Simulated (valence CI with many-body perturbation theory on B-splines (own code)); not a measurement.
# Fm⁶⁹⁺: calculated level list

Computed by valence CI with perturbative core correlation (CI+MBPT): three valence electrons over a frozen Dirac-Fock core [Ar] 3d10, a basis of 11 s, 11 p, 9 d, 7 f, 5 g, 2 h, 1 i functions for each j, with the one-electron correlation potential Σ1 (screened to all orders), the two-electron term Σ2, the three-electron term Σ3, Breit, model QED; selected single and double excitations, second order for the rest (own B-spline code, finite nucleus).

No measured spectrum was set against this ion. As an estimate, large intervals hold to a few tenths of a per cent, small ones and those within an open d or f shell to about a per cent.

Levels 1 to 45 of 71, with energies above the lowest level, (4s^2 4p1/2) J=1/2. "Leading %" is the weight of the configuration and term that name the level; weights of strongly mixed levels are sums over their largest components and can fall short. In the jj column 3d3/2^4 stands for four electrons in 3d with j = 3/2. Lifetimes count E1, E2, E3, M1 and M2 decay at the calculated energies, and are blank where another channel may lead or the interval is too uncertain; long ones can be off by a factor of two.

```
No.  Configuration  Term    J  E (× 10³ cm⁻¹)  Leading %      g  Lifetime              Leading jj
  1         4s2 4p   2P°  1/2            0.00        100  0.650                4s^2 4p1/2 (100 %)
  2         4s 4p2    4P  1/2          1395.9         49  2.050   10.9 ps      4s 4p1/2^2 (100 %)
  3         4s2 4p   2P°  3/2          4039.1         99  1.323    610 ps       4s^2 4p3/2 (99 %)
  4         4s 4p2    4P  3/2          5254.6         88  1.621   10.4 ps  4s 4p1/2 4p3/2 (100 %)
  5         4s 4p2    2D  5/2          5365.1         64  1.329   25.3 ps   4s 4p1/2 4p3/2 (99 %)
  6         4s 4p2    2D  3/2          5506.0         56  1.010    174 fs   4s 4p1/2 4p3/2 (95 %)
  7         4s 4p2    2P  1/2          5528.2         68  1.294   99.1 fs  4s 4p1/2 4p3/2 (100 %)
  8         4s2 4d    2D  3/2          6134.7         95  0.800   73.6 fs       4s^2 4d3/2 (95 %)
  9            4p3   2P°  3/2          6893.0         46  1.309    245 fs    4p1/2^2 4p3/2 (94 %)
 10         4s2 4d    2D  5/2          6907.4         99  1.192    779 fs       4s^2 4d5/2 (99 %)
 11       4s 4p 4d   4F°  3/2          7243.5         76  0.512   2.30 ps   4s 4p1/2 4d3/2 (98 %)
 12       4s 4p 4d   4F°  5/2          7349.6         39  1.014   9.79 ps   4s 4p1/2 4d3/2 (99 %)
 13       4s 4p 4d   4D°  1/2          7510.6         54  0.420   79.2 fs  4s 4p1/2 4d3/2 (100 %)
 14       4s 4p 4d   2P°  3/2          7543.1         31  1.243   65.5 fs   4s 4p1/2 4d3/2 (96 %)
 15       4s 4p 4d   4P°  5/2          8137.7         39  1.356    805 fs  4s 4p1/2 4d5/2 (100 %)
 16       4s 4p 4d   2F°  7/2          8223.7         39  1.232    947 fs   4s 4p1/2 4d5/2 (98 %)
 17       4s 4p 4d   2F°  5/2          8296.0         51  1.032    856 fs   4s 4p1/2 4d5/2 (99 %)
 18       4s 4p 4d   2P°  3/2          8315.1         39  1.116    534 fs   4s 4p1/2 4d5/2 (97 %)
 19         4p2 4d    2D  3/2          8841.7         43  0.782   3.11 ps    4p1/2^2 4d3/2 (99 %)
 20         4s2 4f   2F°  5/2          9026.0         99  0.848   1.23 ps       4s^2 4f5/2 (99 %)
 21         4s2 4f   2F°  7/2          9281.0         98  1.135   1.86 ps       4s^2 4f7/2 (98 %)
 22         4s 4p2    4P  5/2          9352.3         64  1.444    394 fs       4s 4p3/2^2 (99 %)
 23         4s 4p2    2S  1/2          9561.4         67  1.955    139 fs      4s 4p3/2^2 (100 %)
 24         4s 4p2    2P  3/2          9598.3         58  1.191   67.5 fs       4s 4p3/2^2 (99 %)
 25         4p2 4d    2D  5/2          9718.9         35  1.188    823 fs    4p1/2^2 4d5/2 (97 %)
 26       4s 4p 4f    4G  5/2           10245         66  0.701   1.02 ps   4s 4p1/2 4f5/2 (99 %)
 27       4s 4p 4f    4G  7/2           10334         39  0.993   1.14 ps   4s 4p1/2 4f5/2 (98 %)
 28       4s 4p 4f    2D  5/2           10391         29  1.060   1.08 ps   4s 4p1/2 4f5/2 (98 %)
 29       4s 4p 4f    4F  3/2           10397         48  0.647    887 fs   4s 4p1/2 4f5/2 (99 %)
 30       4s 4p 4f    4D  7/2           10519         38  1.220   2.01 ps   4s 4p1/2 4f7/2 (99 %)
 31       4s 4p 4f    2G  9/2           10611         40  1.180   2.19 ps  4s 4p1/2 4f7/2 (100 %)
 32       4s 4p 4f    2G  7/2           10641         44  1.053   1.85 ps   4s 4p1/2 4f7/2 (99 %)
 33       4s 4p 4f    2D  5/2           10660         42  1.064   1.44 ps   4s 4p1/2 4f7/2 (96 %)
 34            4p3   4S°  3/2           10878         54  1.446   74.8 fs    4p1/2 4p3/2^2 (98 %)
 35            4p3   2D°  5/2           10892         92  1.181    110 fs    4p1/2 4p3/2^2 (92 %)
 36            4p3   2P°  1/2           10994         94  0.655   93.2 fs    4p1/2 4p3/2^2 (94 %)
 37       4s 4p 4d   4D°  3/2           11388         45  1.275   97.6 fs   4s 4p3/2 4d3/2 (99 %)
 38       4s 4p 4d   4P°  1/2           11391         83  2.216    109 fs   4s 4p3/2 4d3/2 (99 %)
 39       4s 4p 4d   4D°  5/2           11396         44  1.224   84.0 fs   4s 4p3/2 4d3/2 (95 %)
 40       4s 4p 4d   4F°  7/2           11444         43  1.214    108 fs   4s 4p3/2 4d3/2 (97 %)
 41       4s 4p 4d   2D°  3/2           11595         60  0.980   52.6 fs   4s 4p3/2 4d3/2 (96 %)
 42       4s 4p 4d   2F°  5/2           11651         64  0.953   45.9 fs   4s 4p3/2 4d3/2 (96 %)
 43       4s 4p 4d   2P°  1/2           11666         69  0.582   45.5 fs   4s 4p3/2 4d3/2 (95 %)
 44         4p2 4f   2F°  5/2           11824         41  0.845    811 fs    4p1/2^2 4f5/2 (99 %)
 45       4s 4p 4d   4F°  9/2           12049        100  1.323   1.27 ns  4s 4p3/2 4d5/2 (100 %)
```

The ionisation energy to 4s2 1S_0 of the next ion comes out as 5517.2 eV (NIST: 5510 ± 50 eV (theoretical)). All 71 levels together are meant to be complete up to 14003 × 10³ cm⁻¹.

Time and hardware: the calculation behind this took 2 min of wall time on one thread of Arm Neoverse V1. The host was shared with other jobs, which can slow a run.
